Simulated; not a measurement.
All-electron atom: Cd in [Ar] 3d10 4s2 4p5.5 4d10 5s2 6s0.5 (fractional occupations, a model configuration). Calculated with a radial shooting solver on a logarithmic mesh with Libxc functionals: scalar-relativistic Kohn-Sham, Wu-Cohen GGA, spin-polarised, spherical densities, point nucleus; open shells are filled with parallel spins first (spin-orbit coupling, left out, can overturn this in heavy ions).

Local quantities along the radius. ELF = 1/(1 + alpha^2) is the electron localisation function; alpha = (tau - tau_W)/tau_unif compares the Pauli kinetic energy density with that of the uniform gas (summed over spins). tau is taken from the large components.

| r (bohr) | ELF | alpha |
|---|---|---|
| 0.001226 | 0.999 | 0.02265 |
| 0.001702 | 0.999 | 0.02296 |
| 0.002362 | 0.999 | 0.02419 |
| 0.003253 | 0.999 | 0.02664 |
| 0.004516 | 0.999 | 0.03119 |
| 0.006268 | 0.998 | 0.03941 |
| 0.008633 | 0.997 | 0.05448 |
| 0.01198 | 0.993 | 0.08633 |
| 0.01664 | 0.975 | 0.1613 |
| 0.02291 | 0.889 | 0.3539 |
| 0.0318 | 0.574 | 0.8611 |
| 0.04415 | 0.316 | 1.470 |
| 0.0608 | 0.461 | 1.082 |
| 0.0844 | 0.732 | 0.6054 |
| 0.1172 | 0.689 | 0.6722 |
| 0.1613 | 0.343 | 1.385 |
| 0.224 | 0.477 | 1.048 |
| 0.3109 | 0.764 | 0.5552 |
| 0.4282 | 0.568 | 0.8715 |
| 0.5944 | 0.195 | 2.030 |
| 0.8251 | 0.694 | 0.6639 |
| 1.136 | 0.685 | 0.6780 |
| 1.577 | 0.398 | 1.231 |
| 2.19 | 0.280 | 1.603 |
| 3.016 | 0.399 | 1.226 |
| 4.186 | 0.170 | 2.209 |
| 5.811 | 0.015 | 8.090 |
| 8.003 | 0.948 | 0.2347 |
| 11.11 | 1.000 | 0.006064 |
| 15.42 | 1.000 | 0.0001844 |
| 21.24 | 1.000 | 3.305e-06 |

On this mesh the ELF has minima near r = 0.044, 0.19, 0.59, 2.2, 5.8 bohr, which separate the shells, and maxima near 0.0012 (1.00), 0.099 (0.76), 0.31 (0.76), 0.97 (0.74), 3.6 (0.41).

Self-consistent cycle (total energy in hartree, residual of the potential): 1: -5592.281204, 2e+00; 2: -5592.517294, 2e+00; 3: -5592.663396, 2e-01; 4: -5592.672787, 3e-02; 5: -5592.672436, 6e-03; 6: -5592.672371, 2e-03; 7: -5592.672380, 2e-03; 8: -5592.672382, 4e-04; 9: -5592.672389, 2e-04; 10: -5592.672389, 5e-04; 11: -5592.672388, 3e-04; 12: -5592.672388, 3e-05; 13: -5592.672389, 1e-05; 14: -5592.672389, 1e-05; 15: -5592.672389, 3e-06; 16: -5592.672389, 2e-06; 17: -5592.672389, 8e-07; 18: -5592.672389, 4e-07; 19: -5592.672389, 2e-07; 20: -5592.672389, 8e-08; 21: -5592.672389, 4e-08; 22: -5592.672389, 2e-08; 23: -5592.672389, 7e-09.

The calculation behind this took 0.37 s of wall time on one thread (processor not recorded).
